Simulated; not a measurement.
The gradient vanishes at this geometry of MoO3.

```xyz
4

Mo     0.0000     0.0000     0.0000
O      1.6995     0.0000     0.0000
O     -0.8498     1.4718     0.0000
O     -0.8498    -1.4718     0.0000
```
Charge 0, spin multiplicity 1.

Question: A frequency calculation with PBE0/def2-TZVP with def2 ECPs, restricted follows. What does it show?

Answer: First-order saddle, 209i cm⁻¹. Harmonic wavenumbers (cm⁻¹): 209i, 320, 320, 1007, 1007, 1013. The lowest imaginary mode moves mainly O2, O3, O4, Mo1. Stepping along it and relaxing lowers the energy by 34.90 kJ/mol: the bonds are kept, in a shape that is pyramidal, angles summing to 331° (that point against this one: sorted bond angles differing by up to 10°), and the point group is then C3v (minimum).
